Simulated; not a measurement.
Reactions of `CC=C=CN`.

Gas-phase electronic energies from the program, PBE0-D4/def2-TZVP geometries. CBS: MP2 limit from def2 TZ/QZ plus the TZ coupled-cluster correction, frozen cores. This one scheme is used for every species. Each species was taken in one conformer, which may not be the lowest.

**Question.** Order these by ΔE at CCSD(T)/CBS, lowest first. (An estimate is asked.)
A. `CC=C=CN` + `CN[SiH2]N` → `CN[SiH2]NC` + `C=C=CN`
B. `CC=C=CN` + H₂ → `C=C=CC` + NH₃
C. `CC=C=CN` → `C1=NCCC1`
D. `CC=C=CN` + `N[SiH]([SiH3])S` → `CS[SiH](N)[SiH3]` + `C=C=CN`

**Answer.** C (-28.8 kcal/mol), B (-20.0 kcal/mol), D (+4.3 kcal/mol), A (+11.7 kcal/mol).

Largest T1 diagnostic: 0.012, for `C=C=CN`.

Wall times of runs on species here: PBE0-D4/def2-TZVP vibrational analysis (8 runs), 0.15 s to 2.8 min each. They ran on 2 to 4 threads of various AMD EPYC, Arm Neoverse and Intel Xeon processors (where recorded). Some shared hosts; development build.
